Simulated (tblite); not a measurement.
Compound: C₄H₁₁OP₂ (charge -1).
Cartesian coordinates in Å at the GFN2-xTB level; atoms count from 1:
```xyz
18
C4H11OP2 angstrom
C      2.4335   -1.0053   -0.0313
O      1.4765   -0.2758    0.6789
C      1.1514    0.9505    0.0370
P      0.6109    0.9177   -1.7533
P     -1.3993    0.2028   -1.6650
C     -2.2596    1.3104   -0.4199
C     -1.3166   -1.3038   -0.5613
H      3.4201   -0.5184    0.0210
H      2.4884   -1.9981    0.4187
H      2.1365   -1.0754   -1.0857
H      2.0398    1.6032    0.0453
H      0.3919    1.4110    0.6753
H     -3.3065    1.0158   -0.3421
H     -2.1974    2.3367   -0.7814
H     -1.7910    1.2430    0.5637
H     -2.3261   -1.6227   -0.2991
H     -0.8188   -2.0988   -1.1172
H     -0.7423   -1.0866    0.3400
```

Method: GFN2-xTB as coded in tblite; computed harmonic values from a numerical Hessian at the method's own geometry, unscaled. Errors from tens to a few hundred cm⁻¹ against measured bands are possible. One conformer, not necessarily the lowest.

Harmonic wavenumbers (cm⁻¹): 33.0, 68.5, 142.8, 145.2, 184.0, 193.2, 198.7, 217.1, 228.2, 286.9, 328.1, 450.1, 487.3, 656.5, 663.3, 687.4, 792.5, 828.1, 830.6, 873.5, 913.7, 922.2, 1072.9, 1129.6, 1140.7, 1244.7, 1278.5, 1285.6, 1292.7, 1379.4, 1441.1, 1448.7, 1455.0, 1460.8, 1463.3, 1468.0, 1489.7, 2823.9, 2839.7, 2883.5, 2930.2, 2949.4, 2959.1, 2969.8, 2973.5, 2973.6, 2983.9, 2991.6.

A = 2621, B = 1160, C = 1050 MHz; mass 137.029 u (most abundant isotopes); point group C1, symmetry number 1.

Question: What is the zero-point energy?

Answer: ½Σν̃ = 31230 cm⁻¹ = 373.59 kJ/mol.

Question: Entropy at 298.15 K, 1 bar (ideal gas, RRHO, classical rotation)?

Answer: Translation 170.22, rotation 121.34, vibration 136.15: S = 427.7 J/(mol K).

Question: And Cp and H(298.15 K) − H(0)?

Answer: Cp = 163.34 J/(mol K), of which vibrations give 130.08 (their classical limit is 48 R = 399.1); H(298.15 K) − H(0) = 30.91 kJ/mol without the zero-point energy, 21.00 from vibrations.

Question: Blend soft modes into free rotors: weight 1/[1 + (100 cm⁻¹/ν̃)⁴] for the oscillator and the rest for a rotor with moment μB/(μ + B), μ = h/(8π²ν), B = 10⁻⁴⁴ kg m². What vibrational entropy results?

Answer: 125.55 J/(mol K) in place of 136.15, which changes −T·S at 298.15 K by +3.16 kJ/mol.

Question: How do the functions run with temperature in this model?

Answer: 
```json
{"T (K)": "100", "S (J/(mol K))": "296.3", "Cp (J/(mol K))": "87.2", "H − H(0) (kJ/mol)": "5.76", "G − H(0) (kJ/mol)": "-23.87", "ln q(vib)": "2.02"}
{"T (K)": "200", "S (J/(mol K))": "370.1", "Cp (J/(mol K))": "127.8", "H − H(0) (kJ/mol)": "16.63", "G − H(0) (kJ/mol)": "-57.38", "ln q(vib)": "5.04"}
{"T (K)": "300", "S (J/(mol K))": "428.7", "Cp (J/(mol K))": "164.0", "H − H(0) (kJ/mol)": "31.22", "G − H(0) (kJ/mol)": "-97.40", "ln q(vib)": "7.96"}
{"T (K)": "500", "S (J/(mol K))": "528.4", "Cp (J/(mol K))": "228.8", "H − H(0) (kJ/mol)": "70.79", "G − H(0) (kJ/mol)": "-193.40", "ln q(vib)": "13.39"}
{"T (K)": "800", "S (J/(mol K))": "651.4", "Cp (J/(mol K))": "294.4", "H − H(0) (kJ/mol)": "150.06", "G − H(0) (kJ/mol)": "-371.03", "ln q(vib)": "20.77"}
{"T (K)": "1000", "S (J/(mol K))": "720.4", "Cp (J/(mol K))": "324.2", "H − H(0) (kJ/mol)": "212.06", "G − H(0) (kJ/mol)": "-508.35", "ln q(vib)": "25.23"}
```

q(vib) and H(0) count from the zero-point level.

Question: What must be added to the electronic energy to get the Gibbs energy at 298.15 K and 1 bar?

Answer: ZPE + [H(298.15 K) − H(0)] − T·S = 373.59 + 30.91 − 127.52 = 276.98 kJ/mol.

Question: Which modes carry the vibrational entropy at 298.15 K?

Answer: 33.0 cm⁻¹: 23.60; 68.5 cm⁻¹: 17.56; 142.8 cm⁻¹: 11.57; 145.2 cm⁻¹: 11.44; 184.0 cm⁻¹: 9.57; 193.2 cm⁻¹: 9.19 J/(mol K); the other 42 give 53.22 together.

Hindered rotation and anharmonicity are outside this model. Other conformers, if any are populated, would add a mixing term that is left out. The structure is chiral; the term R ln 2 for an equal mix with its mirror image is left out.
